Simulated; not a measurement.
The krypton ion Kr29+, 7 electrons, occupied as [He] 2s2 2p3 (the NIST ground configuration). Method: scalar-relativistic Kohn-Sham, BLYP, spin-unpolarised, spherical densities, point nucleus; computed with a radial shooting solver on a logarithmic mesh with Libxc functionals.

Unscreened Slater integrals over Kohn-Sham orbitals (cm^-1).

F0(2p,2p): 1326800
F2(2p,2p): 634290
F0(2p,2s): 1208500
G1(2p,2s): 681270
F0(2p,1s): 1796100
G1(2p,1s): 341290
F0(2s,2s): 1134500
F0(2s,1s): 1591200
G0(2s,1s): 157860
F0(1s,1s): 4993600

Derived for the open shells (J is the average intra-shell exchange parameter used in DFT+U). 2p: J = F2/5 = 126900 cm^-1.

Cost: the run behind this took 0.04 s on one thread of Arm Neoverse V2. The host was shared with other jobs, which can slow a run.
